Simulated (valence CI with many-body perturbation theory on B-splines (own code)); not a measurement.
Values are calculated unless marked as measured or tabulated.
# Hyperfine factors and g values of Ds VIII

Level of theory: relativistic CI+MBPT: three valence electrons over a frozen Dirac-Fock core [Rn] 5f14, radial functions for each j: 9 s, 9 p, 10 d, 8 f, 5 g, 3 h, 1 i, with the one-electron correlation potential Σ1 (screened to all orders), the two-electron term Σ2, the three-electron term Σ3, Breit, model QED; selected single and double excitations, second order for the rest, scaled by the run's own slope (own B-spline code, finite nucleus).

No measured levels were compared; by estimate terms of the open shell hold to 2 to 4 % of their energy, and close levels can change places; different configurations can be misplaced against each other by 1,000 to 8,000 cm⁻¹. Core correlation moves these levels by up to 17000 cm⁻¹, and in measured spectra 5 to 20 % of such shifts remained as error; rates that hang on mixing are uncertain with them. The list stops below the first excitations out of the core. The start configuration was taken from a lighter ion of the sequence.

A/g_I is the dipole constant over the nuclear g factor μ/I (μ in nuclear magnetons, uniformly magnetised nucleus), B/Q the quadrupole constant per barn. Both hold the static response of the core; the bare values leave it out. Large factors of s and p1/2 electrons are usually good to 5 to 10 %; those of open d and f shells near neutrality can be off by tens of per cent, and small factors of p3/2, d and f electrons come from cancelling terms and can be off by a factor of two or in sign, in half-filled shells by more. B is blank for J = 1/2, where it vanishes, and for nearly pure S terms. Energies count from the lowest level.

Levels are named by their leading jj configuration (3d3/2^4 stands for four electrons in 3d with j = 3/2), which in mixed levels can hold well under half, so a name can repeat and another be missing. Letters in brackets count levels of one name in rising energy.

| Level | E (cm⁻¹) | g | A/g_I (MHz) | A/g_I bare | B/Q (MHz/b) | B/Q bare |
| --- | --- | --- | --- | --- | --- | --- |
| (6d3/2^3) J=3/2 | 0.0 | 0.653 | 4580 | 3850 | -2960 | -2640 |
| (6d3/2^2 6d5/2) J=5/2 [a] | 22727 | 1.051 | 949 | 2240 | -1700 | -1670 |
| (6d3/2^2 6d5/2) J=3/2 | 28130 | 1.224 | -1710 | 1380 | -419 | -394 |
| (6d3/2^2 6d5/2) J=7/2 | 30889 | 1.081 | 319 | 2240 | 749 | 205 |
| (6d3/2^2 6d5/2) J=1/2 | 31923 | 1.798 | -4740 | -1120 |  |  |
| (6d3/2^2 6d5/2) J=9/2 | 32446 | 1.071 | 413 | 2540 | 2850 | 1820 |
| (6d3/2^2 6d5/2) J=5/2 [b] | 49052 | 1.371 | -2500 | 1310 | 4260 | 3260 |
| (6d3/2 6d5/2^2) J=7/2 [a] | 53946 | 1.078 | 709 | 1720 | -261 | -219 |
| (6d3/2 6d5/2^2) J=9/2 | 57369 | 1.140 | -77.3 | 1830 | 979 | 549 |
| (6d3/2 6d5/2^2) J=3/2 [a] | 60706 | 1.166 | -1990 | 1010 | -3030 | -2550 |
| (6d3/2 6d5/2^2) J=1/2 | 61136 | 1.538 | -480 | 1550 |  |  |
| (6d3/2 6d5/2^2) J=11/2 | 66111 | 1.091 | 404 | 2100 | 6620 | 5680 |
| (6d3/2 6d5/2^2) J=5/2 [a] | 67035 | 1.171 | 584 | 1090 | 4190 | 3740 |
| (6d3/2 6d5/2^2) J=5/2 [b] | 69642 | 1.125 | 4140 | 5970 | -1030 | -902 |
| (6d3/2 6d5/2^2) J=7/2 [b] | 72779 | 1.110 | -51.0 | 1990 | 1630 | 1360 |
| (6d3/2 6d5/2^2) J=3/2 [b] | 84005 | 1.074 | -1440 | 1370 | 2240 | 1940 |
| (6d5/2^3) J=9/2 | 87447 | 1.141 | 608 | 1870 | 840 | 810 |
| (6d3/2^2 7s) J=3/2 | 87961 | 0.478 | -45600 | -41100 | 83.4 | 159 |
| (6d3/2^2 7s) J=5/2 | 94180 | 1.043 | 41700 | 39300 | 87.3 | 29.3 |
| (6d5/2^3) J=3/2 | 100640 | 0.939 | 1880 | 2180 | 1800 | 1810 |
| (6d5/2^3) J=5/2 | 107720 | 1.164 | 653 | 2250 | 755 | 812 |
| (6d3/2^2 7s) J=1/2 | 108890 | 2.403 | 220000 | 205000 |  |  |
| (6d3/2 6d5/2 7s) J=7/2 [a] | 116240 | 1.226 | 32000 | 30800 | 1320 | 793 |
| (6d3/2 6d5/2 7s) J=5/2 [a] | 121820 | 1.161 | 2330 | 3910 | 40.1 | -420 |
| (6d3/2 6d5/2 7s) J=3/2 [a] | 125780 | 1.596 | 44000 | 41800 | 2570 | 1990 |
| (6d3/2 6d5/2 7s) J=9/2 | 128010 | 1.240 | 28800 | 28200 | 5910 | 4680 |
| (6d3/2 6d5/2 7s) J=5/2 [b] | 130430 | 1.159 | 20500 | 20200 | -958 | -857 |
| (6d3/2 6d5/2 7s) J=3/2 [b] | 135500 | 1.021 | -13100 | -11000 | -2130 | -2040 |
| (6d3/2 6d5/2 7s) J=7/2 [b] | 136010 | 0.962 | -23600 | -19800 | 6340 | 5680 |
| (6d3/2 6d5/2 7s) J=1/2 | 142260 | 1.027 | -51900 | -48500 |  |  |
| (6d5/2^2 7s) J=9/2 | 152690 | 1.204 | 29600 | 27800 | 4800 | 4380 |
| (6d5/2^2 7s) J=5/2 | 159080 | 1.324 | 50700 | 47300 | -1920 | -1720 |
| (6d5/2^2 7s) J=7/2 | 161830 | 1.080 | -26500 | -22700 | 3470 | 2940 |
| (6d5/2^2 7s) J=3/2 | 169050 | 1.177 | -45400 | -38500 | -1660 | -1670 |
| (6d3/2^2 7p1/2) J=5/2 | 179030 | 0.738 | 20300 | 19200 | 161 | 76.5 |
| (6d5/2^2 7s) J=1/2 | 183800 | 1.906 | 256000 | 234000 |  |  |
| (6d3/2^2 7p1/2) J=3/2 | 188270 | 0.755 | -11600 | -9900 | 222 | 331 |
| (6d3/2 7s^2) J=3/2 | 200930 | 0.801 | 6.58 | 1560 | 3660 | 3540 |
| (6d3/2^2 7p1/2) J=1/2 | 201080 | 0.675 | 82200 | 75700 |  |  |
| (6d3/2 6d5/2 7p1/2) J=7/2 [a] | 211560 | 1.020 | 11800 | 12200 | 925 | 595 |

The calculation behind this took 3 min of wall time on one thread of Intel Xeon at 2.3 GHz. The host was shared, so the time is rough.
